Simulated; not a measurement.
BiF₂ (SMILES [F][Bi+][F]), charge +1, singlet, at a GFN2-xTB geometry (such geometries of metal compounds can be far from the true shape) (core potentials on Bi); B3LYP/def2-SVP.

This input is right and runs as meant.

Here is a job for the program.
Input:
```yaml
crystal:
  periodic: [false, false, false]
  atoms:
    - {symbol: Bi, position_ang: [0.21401065, 0.09550529, 0.08737795]}
    - {symbol: F, position_ang: [-1.10376564, 0.60339354, -1.25736162]}
    - {symbol: F, position_ang: [-0.86988811, -1.48416454, 0.45154277]}
basis:
  gaussian:
    orbitals: def2-SVP
hamiltonian:
  xc: b3lyp
total_charge: 1
```

It converges to -413.93673 Eh.

Edit:
```diff
 crystal:
-  periodic: [false, false, false]
   atoms:
```

Predict the outcome of the edited job.

periodic was left out. The program stops before any SCF cycle: `Error: YAML parse error: error: line 2 column 3: crystal: missing field 'lattice' (a structure is typed as 'lattice' and 'atoms', a molecule's as 'atoms' in Å alone, or read from a run's directory, 'checkpoint')`.

Edit:
```diff
   xc: b3lyp
-total_charge: 1
+total_charge: 2
```

What does the program do after this edit?

The charge was typed as 2. The run ends without an error, but with the wrong result: -413.21231 Eh against -413.93673 Eh for the correct input (454.6 kcal/mol). Signs: <S^2> 0.75 in place of 0.00.

Edit:
Input:
```diff
-    - {symbol: F, position_ang: [-0.86988811, -1.48416454, 0.45154277]}
+    - {symbol: F, position_ang: [-0.11115898, -0.37839566, 0.19662740]}
 basis:
```

What does the program do after this edit?

Two atoms were placed far too close. The run ends without an error, but with the wrong result: -384.71906 Eh against -413.93673 Eh for the correct input (29.22 Eh).
